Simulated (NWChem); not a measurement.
```json
[
 {"": "A", "SMILES": "C[SiH2]O", "formula": "CH6OSi", "geometry optimised at": "B3LYP/6-31G* (spherical d)"},
 {"": "B", "SMILES": "C(SC)C#C", "formula": "C4H6S", "geometry optimised at": "PBE0/def2-SVP"},
 {"": "C", "SMILES": "C#C[Si](F)(Cl)Cl", "formula": "C2HCl2FSi", "geometry optimised at": "PBE0/def2-SVP"},
 {"": "D", "SMILES": "O=C=[N][Al]([F])[Cl]", "formula": "CAlClFNO", "geometry optimised at": "PBE0/def2-SVP"}
]
```

### Question
Rank by dipole moment, lowest first, as NWChem gives it at B3LYP/3-21G. Flexible species stand in one conformer each, which need not be the lowest.

### Answer
D (0.49 D), B (1.55 D), A (2.01 D), C (3.15 D)
